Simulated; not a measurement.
CH₅NO₂Si (`N[SiH2]OC=O`) from Hartree–Fock to CCSD(T)

```tsv
atom	x (Å)	y (Å)	z (Å)
N1	1.9115	0.6230	0.0095
Si2	0.2976	0.3776	0.4711
O3	-0.4963	-0.5782	-0.6995
C4	-1.7743	-0.8824	-0.5177
O5	-2.4323	-0.5331	0.4221
H6	2.6066	-0.0969	0.1146
H7	2.1616	1.2818	-0.7088
H8	-0.3887	1.6842	0.5098
H9	0.2761	-0.3756	1.7407
H10	-2.1618	-1.5004	-1.3418
```

Total charge 0; spin multiplicity 1. The structure was optimised at the PBE0-D4/def2-TZVP level. It is one conformer, not always the lowest. Frozen core, restricted reference. CBS rows extrapolate triple and quadruple zeta; past MP2 they add the triple-zeta difference.

```tsv
basis	HF (Eh)	MP2 corr.	CCSD corr.	(T)	CCSD(T) total
def2-TZVPP	?	-0.95322	?	?	?
def2-QZVPP	-534.11689	?	–	–	–
CBS(def2)	-534.11979	-1.08003	-1.10498	as TZ	-535.26394
```

Q: Fill in the withheld values. (An estimate is asked.)

A: Computed: def2-TZVPP HF (Eh): -534.09581; def2-TZVPP CCSD corr.: -0.97817; def2-TZVPP (T): -0.03917; def2-TZVPP CCSD(T) total: -535.11315; def2-QZVPP MP2 corr.: -1.02606.

Wall-clock times of runs on this molecule (10 atoms): PBE0-D4/def2-TZVPP single point, 1.4 s; MP2/def2-QZVPP single point, 11 s; PBE0-D4/def2-TZVP relaxation, 14 s; CCSD(T)/def2-TZVPP single point, 30 s. They ran on 4 threads of Intel Xeon 6975P-C. The hosts were shared with other jobs. The program was a development build.
